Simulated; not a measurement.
The neptunium ion Np82+, configuration [Ne] 3s1.

All-electron calculation, Dirac Kohn-Sham, LB94 model potential, spin-unpolarised, spherical densities, finite nucleus; Fermi nuclear charge, rms radius 5.7436 fm. Program: a radial shooting solver on a logarithmic mesh with Libxc functionals.

Energy parts (hartree):
| part | energy |
|---|---|
| kinetic | 24993.2899 |
| electron-nucleus | -45095.7452 |
| Hartree | 1198.1873 |
(The LB94 potential has no energy functional, so no total or exchange-correlation energy is given.)

Orbitals (lengths in bohr, moments of r in powers of bohr; r(90%) holds 90 % of the orbital's charge):
orbital	occ.	eigenvalue (hartree)	r(90%)
1s1/2	2	-4690.632	0.0249
2s1/2	2	-1118.354	0.0867
2p1/2	2	-1095.239	0.0748
2p3/2	4	-941.4138	0.0879
3s1/2	1	-461.2189	0.196

The highest occupied level is 3s1/2 at -12550.4 eV. The electron density at the nucleus is 6.588e+06 e/bohr^3. For comparison, the ionisation energy in NIST's Atomic Spectra Database is 12500 eV (theoretical). In exact Kohn-Sham theory the highest level is minus the ionisation energy; the functional's error, spin-orbit coupling or QED terms that a run lacks, the filling of open shells and the uncertainty of a tabulated value can all part the two.

Beside tabulated values, note that spin-unpolarised runs miss the spin-polarisation part of the exchange energy of open shells.

Time and hardware: the run behind this took 0.08 s of wall time on one thread (processor not recorded).
